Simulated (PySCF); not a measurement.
**Nuclear repulsion and electron count by hand**

System: HOZn (SMILES [OH][Zn+]), charge +1, singlet, geometry from GFN2-xTB (such geometries of metal compounds can be far from the true shape). Level: BLYP/6-31G** (PySCF). Sums are taken with unrounded values, so a last digit can differ.

Coordinates (Å):

```
atom         x         y         z
----  --------  --------  --------
Zn1   -0.27093  -0.14931  -0.25641
O2     0.88639   0.38916   0.84414
H3     1.03691   1.36595   0.93926
```

**Question.** Work out the nuclear repulsion energy and the numbers of alpha and beta electrons.

**Answer.** In atomic units each pair adds Z_i Z_j / r_ij, with r in bohr (1 bohr = 0.529177 Å).
| pair | r (Å) | r (bohr) | Z_i Z_j | term (Eh) |
|---|---|---|---|---|
| Zn1-O2 | 1.6854 | 3.1849 | 240 | 75.3548 |
| Zn1-H3 | 2.3315 | 4.4060 | 30 | 6.8089 |
| O2-H3 | 0.9929 | 1.8763 | 8 | 4.2637 |
The sum is 86.4275 Eh; PySCF gives 86.4275 Eh. The atomic numbers add up to 39, so at charge +1 there are 38 electrons; multiplicity 1 means 0 unpaired, so 19 alpha and 19 beta.
